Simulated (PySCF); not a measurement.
C₄H₂F₃NO.
InChI=1S/C4H2F3NO/c5-4(6,7)3(9)1-2-8/h1H2

Computed, not measured: PySCF, TDDFT PBE0/def2-SVPD, vertical, gas phase, core orbitals frozen in the response. One conformer (not necessarily the lowest) at the PBE0-D3(BJ)/def2-SVP geometry, without solvent, vibrations or thermal averaging. Torsions of this conformer, `[N:1]#[C:2][CH2:3][C:4](=[O:5])[C:6]([F:7])([F:8])[F:9]`: C2–C3–C4–O5 132°, C3–C4–C6–F7 81°.

```
state  E (eV)  E (hartree)       f  |μ| (D)  main configurations (H = HOMO, L = LUMO)
   S1    4.25       0.1561  0.0002     0.11                                 H→L (95%)
   S2    6.43       0.2362  0.0063     0.51                               H-1→L (97%)
   S3    6.72       0.2469  0.0048     0.44                               H-2→L (94%)
   S4    7.41       0.2723  0.0038     0.37                               H-3→L (98%)
   S5    7.53       0.2767  0.0024     0.29                H→L+2 (61%), H-2→L+2 (15%)
   S6    7.74       0.2844   0.023     0.88                H→L+1 (78%), H-1→L+2 (12%)
```

The lowest singlet lies at 4.25 eV (292 nm, ultraviolet) and is dark (f under 0.0005); its leading configuration is HOMO→LUMO (95%). The most intense listed level is S6 at 7.74 eV (160 nm, f = 0.023), 3.49 eV above S1. It is the last of those listed, so stronger ones may follow. Löwdin shares by element: HOMO oxygen 50%, carbon 20% or more, nitrogen 8% (atoms not listed hold the other 22%); LUMO carbon 50% or more, oxygen 36%. The oscillator strengths of these states sum to 0.040; summed over the whole spectrum of an exact calculation they would give the number of electrons, 68 (Thomas–Reiche–Kuhn). Of the 6 states listed, 1 reaches f = 0.01 and 1 stays under 0.0005. Orbital energies (eV): HOMO-3 -10.97, HOMO-2 -10.57, HOMO-1 -10.19, HOMO -9.11, LUMO -2.57, LUMO+1 -0.11, LUMO+2 0.02. The window holds the lowest 6 singlets.

The run took 75 s wall on Arm Neoverse N1, one thread, no GPU, on a shared host, and the process peaked at 0.85 GiB of memory.
